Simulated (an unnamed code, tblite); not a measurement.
Cost and result up the ladder for (CuOtBu)3 ring (C12H27Cu3O3) (45 atoms). Total charge 0; singlet. Geometry: PBE-D4/def2-SVP.

| atom | x (Å) | y (Å) | z (Å) |
| --- | --- | --- | --- |
| Cu1 | 0.636 | -0.414 | -1.239 |
| O2 | 2.202 | -0.197 | -0.162 |
| C3 | 2.950 | -1.337 | 0.289 |
| C4 | 3.519 | -2.030 | -0.957 |
| C5 | 4.074 | -0.810 | 1.192 |
| C6 | 2.038 | -2.295 | 1.070 |
| Cu7 | 0.916 | 0.651 | 0.973 |
| O8 | -0.766 | 1.336 | 1.573 |
| C9 | -0.922 | 2.729 | 1.894 |
| C10 | -0.121 | 2.991 | 3.176 |
| C11 | -0.396 | 3.597 | 0.741 |
| C12 | -2.420 | 2.975 | 2.114 |
| Cu13 | -1.291 | 0.674 | -0.143 |
| O14 | -1.149 | -0.135 | -1.869 |
| C15 | -1.986 | -1.237 | -2.252 |
| C16 | -1.533 | -1.682 | -3.649 |
| C17 | -3.433 | -0.726 | -2.274 |
| C18 | -1.835 | -2.387 | -1.245 |
| H19 | 2.684 | -2.363 | -1.610 |
| H20 | 4.145 | -1.322 | -1.536 |
| H21 | 4.133 | -2.915 | -0.695 |
| H22 | 4.716 | -1.631 | 1.571 |
| H23 | 4.707 | -0.092 | 0.635 |
| H24 | 3.635 | -0.279 | 2.062 |
| H25 | 1.601 | -1.770 | 1.947 |
| H26 | 2.585 | -3.188 | 1.437 |
| H27 | 1.200 | -2.638 | 0.427 |
| H28 | -0.479 | 2.334 | 3.992 |
| H29 | -0.204 | 4.046 | 3.506 |
| H30 | 0.952 | 2.764 | 2.998 |
| H31 | -0.957 | 3.370 | -0.192 |
| H32 | 0.677 | 3.377 | 0.557 |
| H33 | -0.498 | 4.681 | 0.952 |
| H34 | -2.629 | 4.030 | 2.384 |
| H35 | -2.801 | 2.320 | 2.923 |
| H36 | -2.978 | 2.734 | 1.185 |
| H37 | -2.140 | -2.529 | -4.028 |
| H38 | -0.471 | -2.001 | -3.614 |
| H39 | -1.614 | -0.839 | -4.364 |
| H40 | -3.524 | 0.132 | -2.970 |
| H41 | -4.145 | -1.515 | -2.589 |
| H42 | -3.721 | -0.378 | -1.260 |
| H43 | -0.778 | -2.731 | -1.222 |
| H44 | -2.104 | -2.041 | -0.225 |
| H45 | -2.477 | -3.256 | -1.501 |

The unnamed code on 2 threads of AMD EPYC 7R13 on a shared host and a share (18 GiB) of an NVIDIA H100 80GB HBM3; xTB runs through tblite on one thread. Times are rough, summed over both states, and most runs start from the orbitals of an earlier one. PBE0-D4/def2-TZVP serves as the yardstick here, not as an exact answer. The other state is a triplet.

The xTB rows come from tblite. Single mean-field runs in def2-TZVP are fitted with def2-universal-jkfit.

xTB has no spin-polarisation term.

```csv
level,functions,wall time
GFN2-xTB,114,-
GFN1-xTB,141,-
PBE0-D4/def2-TZVP (with forces),762,34 s
r2SCAN-D4/def2-TZVP,762,44 s
PBE-D4/def2-TZVP (with forces),762,2.2 min
```

Problem. Estimate what each level gives for the vertical triplet (eV).

Solution. 
```csv
level,vertical triplet (eV),difference from PBE0-D4/def2-TZVP (eV)
GFN2-xTB,4.93,1.58
GFN1-xTB,3.82,0.46
PBE0-D4/def2-TZVP (with forces),3.35,0.00
r2SCAN-D4/def2-TZVP,2.95,-0.40
PBE-D4/def2-TZVP (with forces),2.84,-0.51
```
